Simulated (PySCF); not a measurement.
Compound: C6H10FN.
Atom-mapped SMILES: `[CH3:1][CH:2]=[C:3]=[C:4]([F:5])[N:6]([CH3:7])[CH3:8]` (hydrogens: H9, H10, H11 on C1; H12 on C2; H13, H14, H15 on C7; H16, H17, H18 on C8)

Method: PBE0-D3(BJ)/def2-SVP geometry optimisation, gas phase (PySCF); density fitting, grid level 2; the optimiser is geomeTRIC in internal coordinates, started from a GFN2-xTB structure.

At the end of the run (lengths in Å): C4–F5 1.343, C2–H12 1.102, C1–H9 1.103, C1–H11 1.103, C2=C3 1.313, C3=C4 1.319, C1–H10 1.099, C2–C3–C4 173.7°, C4–N6–C7 116.2°, C1–C2–C3 125.8°, C7–N6–C8 115.4°, C3–C4–N6–C7 8°, H13–C7–N6–C4 168°.

Question: These geometries were met on the way; a selection of coordinates is given. Order them by energy above the end point, lowest first.
A. C4–F5 1.343, C2–H12 1.102, C1–H9 1.103, C1–H11 1.103, C2=C3 1.313, C3=C4 1.320, C1–H10 1.099, C2–C3–C4 172.3°, C4–N6–C7 116.4°, C1–C2–C3 125.7°, C7–N6–C8 115.5°, C3–C4–N6–C7 8°, H13–C7–N6–C4 165°
B. C4–F5 1.338, C2–H12 1.104, C1–H9 1.104, C1–H11 1.104, C2=C3 1.312, C3=C4 1.319, C1–H10 1.099, C2–C3–C4 171.5°, C4–N6–C7 116.8°, C1–C2–C3 125.6°, C7–N6–C8 115.4°, C3–C4–N6–C7 8°, H13–C7–N6–C4 163°
C. C4–F5 1.364, C2–H12 1.085, C1–H9 1.090, C1–H11 1.089, C2=C3 1.299, C3=C4 1.307, C1–H10 1.087, C2–C3–C4 174.6°, C4–N6–C7 114.9°, C1–C2–C3 124.6°, C7–N6–C8 114.4°, C3–C4–N6–C7 -4°, H13–C7–N6–C4 166°

Answer: A (0.002 eV), B (0.015 eV), C (0.068 eV).

```csv
step,E above end (eV),"rms distance from the end, all atoms (Å)",largest force (eV/Å),rms shift of all bonds from the end (Å)
4,0.002,0.036,0.050,0.000
1,0.015,0.078,0.323,0.002
0,0.068,0.161,1.225,0.011
```

Rows stand in the order of the answer.

Run time: the PBE0-D3(BJ)/def2-SVP geometry optimisation behind this (18 atoms in its input) took 1.8 min on one thread of Intel Xeon Platinum 8488C, with a peak memory of 0.77 GiB. The host was shared with other jobs, which can slow a run.
